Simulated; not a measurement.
`C=[N][Al]([SiH3])[SiH3]` → `C=[N][AlH][SiH3]` + `[SiH2]`  (silylene loss)

Calculated with an electronic-structure code (gas phase, PBE0-D4/def2-TZVP geometries, no zero-point term in ΔE). CCSD(T)/CBS is the MP2 limit (def2-TZVPP, def2-QZVPP) plus CCSD(T) − MP2 in def2-TZVPP, frozen cores. This one scheme is used for every species. DFT in def2-TZVPP. One conformer a species, not always the lowest.

CCSD(T)/CBS gives +2.57 eV.

(1) Another level gave +2.46 eV. Which?
A. r2SCANh-D4/def2-TZVPP
B. BLYP/def2-TZVPP
C. ωB97X-V/def2-TZVPP
D. B97M-V/def2-TZVPP

Largest T1 diagnostic among the species: 0.016.

Results:

(1) D. B97M-V 2.46, r2SCANh-D4 2.83, BLYP 2.31, ωB97X-V 2.66 eV.

In def2-TZVPP, CCSD(T) changes the Hartree–Fock value by +0.24 eV (the triples alone add +0.06 eV) and MP2 changes it by +0.37 eV. At CCSD(T), def2-SVP lies −0.15 eV from the extrapolated value and def2-TZVPP −0.05 eV. Leaving LDA and LC-ωPBE aside and taking each functional with its dispersion term where it has one, the values, not all of them listed here, spread over 0.38 eV, from BLYP-D4 to r2SCAN-D4. LDA lies +0.31 eV from PBE without D4.

CCSD(T)/CBS has its own doubt, a few kJ/mol and more with outer-core shells, so smaller differences from it don't rank the levels.

Wall times of runs on species here (3 to 13 atoms): CCSD(T)/def2-QZVPP single point, 2.1 s on 2 threads; PBE0-D4/def2-TZVP relaxation (3 runs), 1.3 s to 7.6 min each on 2 to 4 threads. They ran on Arm Neoverse V2 or Intel Xeon 6975P-C (where recorded). Some hosts were shared, so the times are rough. The program was a development build.
